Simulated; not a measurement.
Coupled-cluster diagnostics for TiSi6⁺ (the lowest doublet isomer of a short search).

Geometry of the doublet (PBE0-D4/def2-SVP):

```xyz
7

Ti    0.4490   -1.8005   -0.6896
Si   -1.2639   -0.6881    0.7133
Si    1.1008   -0.2636    1.1419
Si   -1.1100   -0.1606   -1.7888
Si    1.6349    0.3334   -1.2914
Si   -0.2096    1.3768   -0.2103
Si   -0.6012    1.2027    2.1249
```

Correlated methods freeze 35 core orbitals; core or outer-core shells of Ti are correlated, in sets that lack core-valence functions. In CCSD on the charge 1 doublet the largest single amplitude is 0.27, so its Hartree–Fock determinant may place the open shell otherwise than the density functionals do. No other spin state of charge 1 was run. The structure comes from a short search, and lower isomers may exist.

Problem. Estimate the CCSD(T) correlation energy, the shares of MP2 and (T), T1 and the reference's ⟨S²⟩ for: charge 1, doublet, own geometry in def2-SVP; and the rough time on 4 threads of Arm Neoverse V2 on a shared host.

Solution. 
| state | basis | correlation (eV) | MP2 share (%) | (T) share (%) | T1 | ⟨S²⟩ (pure) | wall time | remarks |
| --- | --- | --- | --- | --- | --- | --- | --- | --- |
| charge 1, doublet, own geometry | def2-SVP | -24.833 | 86.3 | 8.6 | 0.077 | 1.85 (0.75) | 52 s | large T1 (0.077), spin-contaminated (⟨S²⟩ 1.85) |
Customary marks for T1 are 0.02 (closed shells), 0.045 (open shells) and about 0.05 (3d metals). T1 exceeds 0.02 in 1 of 1 rows and 0.045 in 1; the higher it lies, the less the single-reference result can be trusted.
